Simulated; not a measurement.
`[BH2][SbH][SiH3]` + `FC1CC1` → `BC1CC1` + `[F][SbH][SiH3]` at 400 K and 1 bar (formal exchange of groups at a B–Sb bond).

Calculated with an electronic-structure code (gas phase, PBE0-D4/def2-TZVP geometries, no zero-point term in ΔE). CBS: MP2 limit from def2 TZ/QZ plus the TZ coupled-cluster correction, frozen cores. def2 core potentials past Kr. For Sb outer-core shells are correlated without core-valence functions, which leaves a few kJ/mol of doubt a bond.

```
           species  CCSD(T)/CBS energy (Eh)  H − E (kJ/mol)  S (J/(mol·K))
`[BH2][SbH][SiH3]`               -557.46017           167.3          382.6
          `FC1CC1`               -216.91305           214.2          293.5
          `BC1CC1`               -143.11681           267.1          315.0
  `[F][SbH][SiH3]`               -631.30007           114.6          359.4
```

H − E and S are ideal-gas, rigid-rotor, harmonic terms from PBE0-D4/def2-TZVP, for one conformer and one mirror image of each species. 1 Eh = 2625.50 kJ/mol, R = 8.31446 J/(mol·K).

Q: By hand: ΔE, ΔH, ΔS and ΔG.

A: ΔE = (-143.11681) + (-631.30007) − (-557.46017) − (-216.91305) = -0.04366 Eh = -114.6 kJ/mol. Δ(H − E) = 267.1 + 114.6 − 167.3 − 214.2 = 0.2, so ΔH = -114.4 kJ/mol. ΔS = 315.0 + 359.4 − 382.6 − 293.5 = -1.7 J/(mol·K). ΔG = -114.4 − 400 × (-1.7)/1000 = -113.7 kJ/mol.

Q: By hand: the equilibrium constant, and the temperature at which ΔG would vanish if ΔH and ΔS stayed fixed.

A: log₁₀ K = −ΔG/(RT ln 10) = 14.8. ΔG = 0 at ΔH/ΔS = 67294 K, far beyond where these terms or the molecules hold.

The number of gas molecules stays the same, so ΔS is small and ΔH decides. A doubt of 5 kJ/mol in ΔE shifts log₁₀ K by 0.7 here. Other conformers and mirror images would add mixing entropy, several J/(mol·K) or more a flexible species. Modes under 60 cm⁻¹, often nearly free rotors, make the harmonic entropy too high. These are equilibria of isolated gas molecules and say nothing of rates. Largest T1 diagnostic: 0.015 (customary marks: 0.02 for closed shells, 0.045 for open ones).

Wall times of runs on species here (7 to 11 atoms): PBE0-D4/def2-TZVP relaxation (4 runs), 15 to 30 s each; PBE0-D4/def2-TZVP vibrational analysis (4 runs), 48 s to 2.6 min each. They ran on 2 to 4 threads of Arm Neoverse V1 or Arm Neoverse V2 (where recorded). Some hosts were shared, and the program was a development build.
